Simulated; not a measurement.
Steps of a relaxation of C3H5BrO, SMILES `C=C(Br)CO` with RKS PBE-D4/def2-SVP.

```sh
$ dft run in.yaml --threads 4 --pin off --events-out ev --progress --plain --max-ram 10444MiB
```

```yaml
crystal:
  periodic: [false, false, false]
  atoms:
    - {symbol: C, position_ang: [-0.943700, 0.539100, 1.148900]}
    - {symbol: C, position_ang: [0.116100, 0.216600, 0.483000]}
    - {symbol: Br, position_ang: [1.762000, 0.908200, 0.951900]}
    - {symbol: C, position_ang: [0.212100, -0.755200, -0.654700]}
    - {symbol: O, position_ang: [0.511300, -0.129300, -1.882100]}
    - {symbol: H, position_ang: [-0.964700, 1.310900, 1.955500]}
    - {symbol: H, position_ang: [-1.936800, 0.188700, 0.864500]}
    - {symbol: H, position_ang: [-0.807800, -1.202900, -0.811800]}
    - {symbol: H, position_ang: [0.849300, -1.562000, -0.412500]}
    - {symbol: H, position_ang: [1.285200, 0.434600, -1.639800]}
basis:
  gaussian: {orbitals: def2-SVP}
hamiltonian: {xc: pbe, dispersion: d4}
relax: {f_tol: 0.03, max_steps: 200}
```

Positions (Å) and forces (eV/Å) along the path, 8 of 8 steps:

```xyz
10
step=1 energy=-75255.5999 eV
C    -0.944    0.539    1.149   -2.846    1.743    1.972
C     0.116    0.217    0.483    1.470   -1.510   -1.450
Br    1.762    0.908    0.952    1.610    0.766    0.341
C     0.212   -0.755   -0.655   -2.787    0.917   -0.955
O     0.511   -0.129   -1.882    0.888    0.458    0.309
H    -0.965    1.311    1.956    0.236   -0.440   -0.255
H    -1.937    0.189    0.865   -0.260   -0.399   -0.198
H    -0.808   -1.203   -0.812    0.297    0.083    0.244
H     0.849   -1.562   -0.412    1.537   -1.522    0.512
H     1.285    0.435   -1.640   -0.146   -0.095   -0.520
10
step=2 energy=-75255.8372 eV
C    -0.990    0.609    1.124   -0.677   -0.133    1.244
C     0.113    0.211    0.487   -0.253   -0.088   -0.513
Br    1.793    0.999    0.879    0.439    0.164    0.137
C     0.172   -0.750   -0.673   -0.523    0.438   -0.421
O     0.572   -0.117   -1.880    0.236    0.007    0.329
H    -0.971    1.264    2.026    0.088   -0.064   -0.557
H    -1.968    0.116    0.929    0.307    0.171   -0.219
H    -0.851   -1.165   -0.839    0.167    0.106    0.031
H     0.821   -1.596   -0.406    0.411   -0.465    0.146
H     1.391    0.378   -1.645   -0.196   -0.135   -0.178
10
step=3 energy=-75255.8781 eV
C    -0.991    0.544    1.194   -0.115    0.383    0.007
C     0.111    0.206    0.492   -0.607    0.031    0.144
Br    1.811    1.002    0.893    0.016    0.009    0.010
C     0.167   -0.745   -0.680    0.158    0.132   -0.149
O     0.566   -0.108   -1.885    0.047   -0.032    0.290
H    -0.982    1.314    2.004    0.088   -0.470   -0.312
H    -1.989    0.130    0.911    0.510    0.051    0.092
H    -0.851   -1.162   -0.838    0.047    0.049   -0.028
H     0.840   -1.598   -0.417    0.003   -0.047    0.014
H     1.401    0.366   -1.672   -0.148   -0.106   -0.068
10
step=4 energy=-75255.8989 eV
C    -0.997    0.545    1.203   -0.017    0.185   -0.026
C     0.081    0.229    0.465   -0.134    0.107    0.273
Br    1.790    1.044    0.841   -0.068   -0.005    0.026
C     0.161   -0.732   -0.689    0.046    0.016   -0.174
O     0.609   -0.125   -1.883   -0.144   -0.123    0.038
H    -0.967    1.272    2.035    0.071   -0.170   -0.136
H    -1.984    0.112    0.951    0.169   -0.045   -0.001
H    -0.857   -1.129   -0.880   -0.031   -0.019   -0.004
H     0.805   -1.597   -0.386   -0.022   -0.010    0.009
H     1.442    0.329   -1.654    0.131    0.064   -0.007
10
step=5 energy=-75255.9042 eV
C    -0.998    0.554    1.198   -0.085    0.011    0.058
C     0.077    0.239    0.462    0.032    0.094    0.110
Br    1.781    1.061    0.848   -0.050   -0.017   -0.022
C     0.157   -0.725   -0.693    0.035   -0.020   -0.104
O     0.618   -0.133   -1.888   -0.060   -0.048    0.053
H    -0.962    1.263    2.039    0.041   -0.043   -0.046
H    -1.971    0.087    0.967    0.062    0.005   -0.041
H    -0.864   -1.113   -0.889   -0.020   -0.007    0.005
H     0.788   -1.596   -0.379   -0.011    0.001    0.001
H     1.459    0.312   -1.661    0.056    0.023   -0.013
10
step=6 energy=-75255.8949 eV rejected
C    -1.000    0.549    1.208    0.039    0.030    0.045
C     0.083    0.250    0.478    0.004   -0.252   -0.403
Br    1.775    1.096    0.814    0.024   -0.022    0.113
C     0.158   -0.725   -0.695   -0.079    0.294    0.315
O     0.620   -0.139   -1.884    0.018    0.013   -0.075
H    -0.968    1.217    2.079    0.004    0.084   -0.032
H    -1.971    0.114    0.926   -0.011   -0.113    0.046
H    -0.871   -1.101   -0.880    0.018   -0.017   -0.023
H     0.782   -1.599   -0.377   -0.012   -0.013    0.030
H     1.475    0.287   -1.666   -0.006   -0.005   -0.015
10
step=7 energy=-75255.9056 eV
C    -0.999    0.552    1.201   -0.034   -0.009    0.022
C     0.078    0.246    0.464    0.043   -0.003   -0.025
Br    1.777    1.073    0.843   -0.018   -0.008   -0.003
C     0.156   -0.720   -0.694   -0.001    0.018    0.022
O     0.620   -0.136   -1.888    0.002    0.004    0.012
H    -0.963    1.251    2.049    0.014    0.010    0.000
H    -1.966    0.084    0.959    0.005   -0.009   -0.015
H    -0.868   -1.103   -0.887   -0.005   -0.005   -0.003
H     0.780   -1.595   -0.376   -0.009    0.006    0.002
H     1.469    0.298   -1.668    0.003   -0.004   -0.012
10
step=8 energy=-75255.9058 eV
C    -0.999    0.551    1.202   -0.023   -0.004    0.016
C     0.078    0.248    0.465    0.025    0.007   -0.010
Br    1.775    1.075    0.845   -0.009   -0.007   -0.007
C     0.156   -0.718   -0.694   -0.003    0.005    0.006
O     0.618   -0.135   -1.889   -0.004   -0.006    0.020
H    -0.963    1.250    2.050    0.007    0.002   -0.003
H    -1.966    0.081    0.958    0.006   -0.005   -0.009
H    -0.868   -1.102   -0.887   -0.004   -0.003   -0.001
H     0.780   -1.593   -0.375   -0.005    0.005   -0.004
H     1.473    0.291   -1.673    0.011    0.005   -0.008
```

It took 11 s on 4 threads of an Arm Neoverse V2 on a shared host, with 0.16 GiB of host memory at the peak.
